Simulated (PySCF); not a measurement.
Radial density of Hs⁹⁵⁺ (hassium, charge +95)

UHF, [Ne] 3s2 3p1, 2P determinant. All numbers are calculated (PySCF 2.14, the non-relativistic Hamiltonian (point nucleus), in an uncontracted even-tempered set (16 s from 40 bohr⁻², ratio 2.5; 10 p from 52 bohr⁻², ratio 2.5; 4 d from 190 bohr⁻², ratio 2.7; 4 f from 290 bohr⁻², ratio 2.7)).

```csv
r (bohr),4πr²ρ (e/bohr),4πr²(ρα − ρβ)
0.000210,0.4832,0.0000
0.000353,1.325,0.0000
0.000594,3.560,0.0000
0.000999,9.228,0.0002
0.00168,22.53,0.0013
0.00283,49.78,0.0085
0.00475,93.04,0.0536
0.00800,132.6,0.2971
0.0135,130.5,1.2726
0.0226,121.7,3.3592
0.0381,166.0,2.9256
0.0640,97.62,0.2819
0.108,36.30,9.7461
0.181,12.35,3.5196
0.305,0.1887,0.0368
```

A non-relativistic calculation at this Z misses sizeable relativistic shifts. Spin-orbit coupling, absent here, splits the open shell strongly.
